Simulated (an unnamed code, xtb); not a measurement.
**Relative energy of two structures of C2H9N2Ta**

We compare a, a singlet given by its coordinates, with b, a singlet given by its coordinates. Both are isolated molecules in the gas phase, relaxed with PBE0-D4/def2-SVP.

a (Å):

```xyz
14

C    -1.8635   -0.4593   -0.5828
C     1.2009   -1.2290    1.0358
N    -0.2571    1.6017    1.2502
N     1.0535    1.1469   -1.4473
Ta    0.0541    0.3365    0.0584
H    -2.5568    0.3093   -0.9622
H    -1.7315   -1.2165   -1.3795
H    -2.3638   -0.9542    0.2702
H     2.1281   -0.8672    1.5099
H     1.4782   -2.0243    0.3174
H     0.5905   -1.6946    1.8318
H    -0.4467    2.3107    1.9468
H     1.3441    0.6014   -2.2581
H     1.3570    2.1091   -1.5619
```

Close contacts (Å): C1–Ta5 2.17, C2–Ta5 2.17, N3–Ta5 1.77, N4–Ta5 1.98, C1–H6 1.10, C1–H7 1.11, C1–H8 1.11, C2–H9 1.10, C2–H10 1.11, C2–H11 1.11, N3–H12 1.01, N4–H13 1.02, N4–H14 1.02, Ta5–H6 2.80, Ta5–H7 2.77, Ta5–H8 2.75, Ta5–H9 2.80, Ta5–H10 2.77.

b (Å):

```xyz
14

C     0.8788    0.6831   -1.5554
C     1.3244   -1.2706    1.1824
N    -0.0773    1.7324    1.0974
N    -2.0796   -0.1766   -0.4991
Ta    0.0771    0.2279    0.1586
H    -2.7644   -0.3348    0.2426
H    -2.3214    0.7082   -0.9522
H    -2.2088   -0.8996   -1.2078
H     0.8522   -1.6199    2.1209
H     2.3016   -0.8428    1.4668
H     1.5389   -2.1607    0.5612
H    -0.0041    2.6448    1.5293
H     1.2355    1.5561   -2.1138
H     1.2340   -0.2767   -2.0023
```

Close contacts (Å): C1–Ta5 1.95, C2–Ta5 2.20, N3–Ta5 1.78, N4–Ta5 2.29, C1–H13 1.10, C1–H14 1.12, C2–H9 1.11, C2–H10 1.10, C2–H11 1.11, N3–H12 1.01, N4–H6 1.02, N4–H7 1.02, N4–H8 1.02, Ta5–H6 2.90, Ta5–H7 2.69, Ta5–H8 2.89, Ta5–H9 2.80, Ta5–H10 2.79.

Q: Which of the two would you expect CCSD(T)/def2-SVP + ΔMP2/def2-TZVPP electronic energies to favour?

A: Structure a; the calculation gives E(b) − E(a) = +1.722 eV.

The same difference at several levels:

```
                             level          geometry  E(b) − E(a) (eV)  departure from the last row (eV)  job, with rough time for the two
                  PBE0-D4/def2-SVP  PBE0-D4/def2-SVP              +1.791                            +0.069             optimisation, 2.2 min
                       HF/def2-SVP  PBE0-D4/def2-SVP              +2.032                            +0.310           part of the CCSD(T) run
                      MP2/def2-SVP  PBE0-D4/def2-SVP              +1.596                            −0.126           part of the CCSD(T) run
                  CCSD(T)/def2-SVP  PBE0-D4/def2-SVP              +1.676                            −0.046                      single point
CCSD(T)/def2-SVP + ΔMP2/def2-TZVPP  PBE0-D4/def2-SVP              +1.722                                               single point, 2.3 min
```

The levels shown agree on the order. The largest departure from CCSD(T)/def2-SVP + ΔMP2/def2-TZVPP is that of HF/def2-SVP, 0.310 eV. Levels run at GFN2-xTB geometries aren't shown. The last row adds to CCSD(T) the change of the MP2 difference between the two basis sets, here +0.046 eV.

With thermal terms from frequencies at re-optimised GFN2-xTB minima (ideal gas, soft modes damped towards free rotors, one conformer each, 298.15 K, 1 atm): on the last row, ΔE + ΔZPE = +1.733, ΔH = +1.744, ΔG = +1.712 eV.

The correlated steps freeze 4 core orbitals. Atoms past krypton carry core potentials in the def2 sets and no spin–orbit term is included. Codes used: unnamed code, xtb 6.7.1; the last row on 2 threads of Arm Neoverse V2 on a shared host.

Wall times with 14 atoms in the input: unnamed code (8 runs), 3.9 to 86 s each. They ran on 2 threads of Arm Neoverse V2. Each time covers all that its run computed. The machines were shared, and the unnamed code was a development build.
